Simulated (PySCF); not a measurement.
**Computed vibrations of Dy(Cp)3**

Dy(Cp)3 (singlet in the valence; each metal's 4f electrons, 9 of them, lie in its core potential, out of spins and levels). PySCF 2.14.0, RKS PBE0, Dy lcecp-1-SVP with ECP55, C def2-SVP, H def2-SVP; non-relativistic Hamiltonian with scalar-relativistic core potentials where named; density fitting; no spin-orbit coupling. Central differences of gradients.

```xyz
31

Dy    0.0000    0.0000    0.0000
C     2.4572   -1.2131    0.0000
C     2.4252   -0.3842   -1.1435
C     2.4176    0.9668   -0.7056
C     2.4176    0.9668    0.7056
C     2.4252   -0.3842    1.1435
H     2.4916   -2.3010    0.0000
H     2.4634   -0.7213   -2.1807
H     2.4335    1.8458   -1.3496
H     2.4335    1.8458    1.3496
H     2.4634   -0.7213    2.1807
C    -0.1781    2.7345    0.0000
C    -0.8799    2.2924   -1.1435
C    -2.0461    1.6103   -0.7056
C    -2.0461    1.6103    0.7056
C    -0.8799    2.2924    1.1435
H     0.7469    3.3083    0.0000
H    -0.6071    2.4940   -2.1807
H    -2.8153    1.1846   -1.3496
H    -2.8153    1.1846    1.3496
H    -0.6071    2.4940    2.1807
C    -2.2791   -1.5215    0.0000
C    -1.5453   -1.9082   -1.1435
C    -0.3715   -2.5771   -0.7056
C    -0.3715   -2.5771    0.7056
C    -1.5453   -1.9082    1.1435
H    -3.2386   -1.0073    0.0000
H    -1.8563   -1.7728   -2.1807
H     0.3818   -3.0304   -1.3496
H     0.3818   -3.0304    1.3496
H    -1.8563   -1.7728    2.1807
```

Run from Python with OMP_NUM_THREADS=8. Where DIIS fails, smearing, a level shift and second-order steps follow.
It took 21 min on 8 threads of Arm Neoverse V1, with other jobs on the host.

Task: What are the harmonic wavenumbers and infrared intensities?

Result: Modes are labelled in C3h; negative numbers are unstable modes, those under 60 cm⁻¹ near the noise; a finer grid moves soft modes by up to 10 cm⁻¹.
```tsv
cm⁻¹	km/mol	symmetry
39	0.0	e''
39	0.0	e''
59	1.9	a''
80	2.0	a''
130	1.4	e'
130	1.4	e'
198	0.0	a'
222	24.1	e'
222	24.1	e'
228	0.0	e''
228	0.0	e''
234	0.0	a'
242	0.0	a''
251	15.6	e'
251	15.6	e'
627	0.0	e''
627	0.0	e''
628	0.1	e'
628	0.1	e'
630	0.0	a'
632	0.3	a''
787	0.0	a'
793	251.1	e'
793	251.1	e'
796	0.0	e''
796	0.0	e''
806	0.0	a'
808	0.1	a''
809	38.5	e'
809	38.5	e'
849	0.0	a'
849	0.3	e'
849	0.3	e'
849	0.0	e''
849	0.0	e''
850	0.0	a''
906	2.4	a''
908	0.0	e''
908	0.0	e''
919	2.8	e'
919	2.8	e'
924	0.0	a'
1031	54.0	a''
1036	0.0	a'
1036	0.0	e''
1036	0.0	e''
1038	22.7	e'
1038	22.7	e'
1073	0.3	e'
1073	0.3	e'
1074	0.0	a''
1075	0.0	e''
1075	0.0	e''
1078	0.0	a'
1171	1.5	e'
1171	1.5	e'
1174	0.0	a'
1275	0.0	e''
1275	0.0	e''
1279	0.0	a''
1442	0.0	e''
1442	0.0	e''
1442	0.0	a'
1444	1.8	e'
1444	1.8	e'
1446	1.2	a''
1486	0.9	a''
1488	0.0	e''
1488	0.0	e''
1491	0.0	a'
1496	0.6	e'
1496	0.6	e'
3236	0.5	e'
3236	0.5	e'
3236	0.6	a''
3236	0.0	a'
3237	0.0	e''
3237	0.0	e''
3253	0.0	e''
3253	0.0	e''
3253	1.5	a''
3263	0.0	a'
3265	1.7	e'
3265	1.7	e'
3273	0.4	e'
3273	0.4	e'
3274	0.0	a'
```

Task: Is this a minimum?

Result: Yes, within the noise of the softest modes. Ideal gas at 298.15 K and 1 bar: S = 528.2 J/(mol K), Cp = 250.5 J/(mol K), H − H(0 K) = 41.7 kJ/mol (rigid rotor, harmonic modes, spin degeneracy alone, that of the 4f electrons in the core included; the modes under 60 cm⁻¹ make these uncertain).

An lcecp potential fixes the number of 4f electrons, so in runs with it no electron can move into or out of that shell.
